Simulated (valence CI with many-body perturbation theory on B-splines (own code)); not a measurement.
**Valence orbitals of No⁵³⁺**

Computed by valence CI with perturbative core correlation (CI+MBPT): three valence electrons over a frozen Dirac-Fock core [Kr] 4d10, radial functions for each j: 8 s, 8 p, 9 d, 9 f, 6 g, 3 h, 2 i, with the one-electron correlation potential Σ1, the two-electron term Σ2, the three-electron term Σ3, Breit, model QED; selected CI, second order for the rest (own B-spline code, finite nucleus).

No measured spectrum was set against this ion. As an estimate, large intervals hold to a few tenths of a per cent, small ones and those within an open d or f shell to about a per cent. Core correlation moves these levels by up to 8700 cm⁻¹, and in measured spectra 5 to 20 % of such shifts remained as error; rates that hang on mixing are uncertain with them. Only levels of the ground parity were solved; by the run's estimate the other parity begins above the list, which can be wrong where configurations are misplaced.

These are the spectroscopic orbitals of the CI (the correlating ones are not listed), shaped by the core and the other valence electrons. h is the expectation value of the core's Dirac-Fock operator, without the valence repulsion; Σ1 is computed up to l = 3 at one energy for each symmetry, that of its lowest orbital but kept below the first core excitation, so for empty shells it is not the orbital's own correlation shift; Breit and QED include the response of the core.

```tsv
Orbital	h (hartree)	Σ1 (cm⁻¹)	Breit (cm⁻¹)	QED (cm⁻¹)	⟨r⟩ (bohr)
5s1/2	-94.271	-22643	20307	15104	0.4569
6s1/2	-60.48	-7903	9946	7557	0.7129
7s1/2	-42.184	-3982	5677	4421	1.021
5p1/2	-90.801	-22266	30645	2422	0.4599
6p1/2	-58.639	-8159	15764	1271	0.7181
7p1/2	-41.086	-4144	8940	748	1.032
5p3/2	-83.337	-15952	14290	2841	0.5038
6p3/2	-54.757	-6634	7635	1538	0.7705
7p3/2	-38.797	-3527	5234	920	1.094
5d3/2	-78.13	-17246	12138	-633	0.5037
6d3/2	-51.937	-7271	6680	-329	0.7789
7d3/2	-37.1	-3902	4029	-193	1.111
5d5/2	-76.688	-15987	8051	-11.7	0.5143
6d5/2	-51.164	-6805	4372	8.7	0.7915
7d5/2	-36.634	-3662	2689	10.3	1.126
4f5/2	-117.51	-33924	10116	-2275	0.2548
5f5/2	-70.739	-17390	4696	-769	0.5002
4f7/2	-116.46	-32401	3524	-1498	0.2585
5f7/2	-70.307	-16686	1959	-472	0.5041
5g7/2	-65.137		152	-338	0.4704
5g9/2	-65.001		-888	-218	0.4723
```

Among the shells of the start configuration 4f3, Σ1 is largest in size for 4f5/2, where it is 0.13 % of h.

Lowest root of each symmetry, sizes in configuration state functions:

| J | Parity | Roots | Reference | Variational | Second order | Change by selected CI (cm⁻¹) | Change by second order (cm⁻¹) |
| --- | --- | --- | --- | --- | --- | --- | --- |
| 1/2 | odd | 2 | 26 | 3441 | 1301 | -5234 | -1 |
| 3/2 | odd | 6 | 49 | 6823 | 1937 | -4751 | -1 |
| 5/2 | odd | 7 | 62 | 9066 | 8085 | -5600 | -1 |
| 7/2 | odd | 7 | 64 | 9776 | 14763 | -3905 | -2 |
| 9/2 | odd | 7 | 55 | 9615 | 2612 | -3025 | -1 |
| 11/2 | odd | 5 | 42 | 8168 | 2541 | -2549 | -1 |
| 13/2 | odd | 3 | 26 | 6322 | 2211 | -3188 | -2 |
| 15/2 | odd | 3 | 16 | 4919 | 1317 | -3386 | -1 |
| 17/2 | odd | 1 | 6 | 2880 | 1278 | -3618 | -1 |

Cost: the calculation behind this took 94 s (wall time) on one thread of Arm Neoverse V1. The host was shared with other jobs.
